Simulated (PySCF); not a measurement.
Does the answer move with the share of exact exchange?

Species: C4H5ClGe.
InChI=1S/C4H5ClGe/c5-4-2-1-3-6-4/h1-3H,6H2

PySCF, pcSseg-1 basis, density fitting, gas phase, PBE0-D3(BJ)/def2-SVP geometry. One functional is left out:

```
functional  exact exchange (%)  HOMO energy (eV)  LUMO energy (eV)  dipole moment (D)
     B97-D                   0             -5.59             -2.45              1.445
      BLYP                   0             -5.45             -2.36              1.383
      BP86                   0             -5.76             -2.65              1.424
       LDA                   0             -5.83             -2.74              1.407
      OPBE                   0             -5.65             -2.48              1.436
       PBE                   0             -5.66             -2.54              1.396
     B3LYP                  20             -6.45             -1.86              1.553
     B97-2                  21             -6.45             -1.74              1.595
  mPW1PW91                  25             -6.72             -1.73              1.607
 BHandHLYP                  50             -7.53             -0.67              1.744
```

Q: Predict the row of PBE0 (25 % exact exchange) by straight lines through the other rows, and check it.

A: 
| property | line | computed | computed − line | mPW1PW91 (25 %), for comparison |
| --- | --- | --- | --- | --- |
| HOMO energy (eV) | -6.62 | -6.70 | -0.08 | -6.72 |
| LUMO energy (eV) | -1.63 | -1.71 | -0.08 | -1.73 |
| dipole moment (D) | 1.591 | 1.598 | +0.007 | 1.607 |

Q: Which of these properties follows the share of exact exchange most closely, and which least?

A: Most closely the HOMO energy, least the dipole moment; the correlations over the tabulated rows are HOMO energy -0.987, LUMO energy 0.984, dipole moment 0.982. The HOMO energy moves by -0.383 eV for every 10 %. Functionals with the same share still differ in their other parts: at 0 % BLYP and LDA differ by 0.38 eV in it.

Cost: 11 timed runs behind this (inputs of 11 atoms) took 18 to 26 s of wall time each (median 21 s), on one thread of Arm Neoverse V1. Of these: PBE0/pcSseg-1 NMR shielding, 18 s; BHandHLYP/pcSseg-1 NMR shielding, 18 s; B3LYP/pcSseg-1 NMR shielding, 19 s; BP86/pcSseg-1 NMR shielding, 25 s; PBE/pcSseg-1 NMR shielding, 25 s; OPBE/pcSseg-1 NMR shielding, 26 s. The times give a sense of scale, and aren't a controlled comparison. The hosts were shared, so the times are rough.
